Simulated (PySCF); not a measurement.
How PBE and PBE0 compare on the dipole moment of molecules with a metal or metalloid centre.

Values in D, from PySCF. Where two bases are given, the first is that of PBE. PBE0 is a level with its own limits.

```csv
system,basis,PBE,PBE0,PBE − PBE0
Cd(I)(Me) singlet,def2-TZVP,2.62,2.68,-0.06
Cd(OMe)(SMe) singlet,def2-TZVP,1.74,1.80,-0.06
Be(F)(tBu) singlet,def2-TZVP,0.94,1.02,-0.09
Be(Me)(SiMe3) singlet,def2-SVP,0.48,0.56,-0.08
OB(O)CB(O)O singlet,def2-TZVP,1.66,1.69,-0.03
Sn(F)2(I)2 singlet,def2-TZVP,2.78,2.96,-0.18
C[SiH](C)C[SiH2]N singlet,def2-SVP,0.73,0.76,-0.03
[OH][Al]([OH])[NH][SiH](F)F singlet,def2-TZVP,3.29,3.37,-0.09
Al(F)2(Cl) singlet,def2-TZVP,0.53,0.55,-0.01
CB(C)/C=C/[SiH3] singlet,def2-SVP,0.37,0.36,0.02
[SiH3]CC[SiH](Cl)Cl singlet,def2-TZVP,1.49,1.60,-0.11
Al(GeH3)2(NMe2) singlet,def2-SVP,2.37,2.23,0.15
Cl[SiH](Cl)[CH2][Ge]([Cl])([Cl])[Cl] singlet,def2-TZVP,1.63,1.68,-0.05
N[SiH2]O[Si](Cl)(Cl)Cl singlet,def2-TZVP,1.95,1.95,0.00
N[SiH2]CB(O)O singlet,def2-TZVP,0.43,0.39,0.04
Si(Me)2(NH2)(NMe2) singlet,def2-SVP,0.78,0.74,0.04
Al(H)(OMe)(SH) singlet,def2-TZVP,0.22,0.21,0.00
Si(Br)2(Me)(Vi) singlet,def2-TZVP,2.48,2.63,-0.15
Si(CF3)(Cl)(H)2 singlet,def2-TZVP,1.57,1.78,-0.21
Te(Et)(tBu) singlet,def2-SVP,1.38,1.45,-0.07
Si(F)2(Cl)(OH) singlet,def2-TZVP,2.21,2.29,-0.08
OB(O)/C=C/B(O)O singlet,def2-TZVP,0.14,0.17,-0.02
Mg(SiH3)(OSiH3) singlet,def2-TZVP,1.41,1.28,0.13
Cr(O)2(F)2 singlet,def2-TZVP,0.15,0.03,0.12
```

Q: What do these rows say about the size and sign of the difference from PBE0?

A: The mean difference from PBE0 is -0.03 D (median -0.04) and the mean absolute one 0.08 D (median 0.07); PBE lies above in 7 and below in 17 of 24 cases. It is closest for N[SiH2]O[Si](Cl)(Cl)Cl singlet (0.00), Al(H)(OMe)(SH) singlet (0.00), Al(F)2(Cl) singlet (-0.01) and furthest off for Si(CF3)(Cl)(H)2 singlet (-0.21), Sn(F)2(I)2 singlet (-0.18), Al(GeH3)2(NMe2) singlet (0.15).
